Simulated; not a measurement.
The tellurium ion Te2+, configuration [Kr] 4d10 5p2 6s2 (not the ground configuration).

Calculated with a radial shooting solver on a logarithmic mesh with Libxc functionals: scalar-relativistic Kohn-Sham, exchange-only PBE, spin-unpolarised, spherical densities, finite nucleus; Fermi nuclear charge, rms radius 4.7423 fm.

Energy parts (Ry):
part                    energy
total             -13577.56878
kinetic            14230.25012
electron-nucleus  -32743.87217
Hartree             5279.63055
exchange            -343.57728

Orbitals (lengths in bohr, moments of r in powers of bohr):
orbital	occ.	eigenvalue (Ry)	<r>
1s	2	-2326.891	0.02781
2s	2	-358.7136	0.1199
2p	6	-322.2656	0.1048
3s	2	-73.14067	0.3222
3p	6	-61.29254	0.3203
3d	10	-43.37318	0.2968
4s	2	-14.26292	0.7639
4p	6	-10.58670	0.8195
4d	10	-5.21960	0.9599
5p	2	-2.08719	2.187
6s	2	-0.97096	4.148

The highest occupied level is 6s at -13.211 eV. The electron density at the nucleus is 2.349e+05 e/bohr^3 (large components only). Summed over all electrons, <r^2> = 67.89 bohr^2, which gives a Langevin (diamagnetic) susceptibility term of -53.8 x 10^-6 cm^3/mol. The density falls to 0.001 e/bohr^3 at r = 5.34 bohr.

The run behind this needed 0.15 s on one thread (processor not recorded).
